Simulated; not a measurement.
The numbers below are computed, except where a source is named.
Task: Species: the lawrencium ion Lr68+. Configuration: [Ar] 3d10 4s2 4p5. Code: a radial shooting solver on a logarithmic mesh with Libxc functionals. Model: Dirac Kohn-Sham, PBE, spin-unpolarised, spherical densities, finite nucleus; open shells fill j = l - 1/2 first; Fermi nuclear charge, rms radius 5.95 fm (estimated from 0.836 A^(1/3) + 0.57 fm). Some entries of the table are withheld. Estimate them.

orbital,occ.,eigenvalue (eV),<r^2> (bohr^2)
1s1/2,2,-157663.6,(1)
2s1/2,2,-34318.71,0.002692
2p1/2,2,-33434.72,(2)
2p3/2,4,-26587.73,(3)
3s1/2,2,(4),(5)
3p1/2,2,-11608.53,0.01508
3p3/2,4,-9926.088,0.02057
3d3/2,4,-9322.030,0.01510
3d5/2,6,-9001.445,0.01650
4s1/2,2,(6),0.06682
4p1/2,2,-5623.579,0.06425
4p3/2,3,-5039.743,0.08021
4d3/2,0,-4773.654,0.07275
4d5/2,0,-4659.856,0.07686
5s1/2,0,-3407.864,0.1887

Result: 
(1) 1s1/2 <r^2> (bohr^2): 0.0001871
(2) 2p1/2 <r^2> (bohr^2): 0.001795
(3) 2p3/2 <r^2> (bohr^2): 0.002939
(4) 3s1/2 eigenvalue (eV): -12009.63
(5) 3s1/2 <r^2> (bohr^2): 0.01709
(6) 4s1/2 eigenvalue (eV): -5805.021

The run behind this took 0.1 s on one thread (processor not recorded).
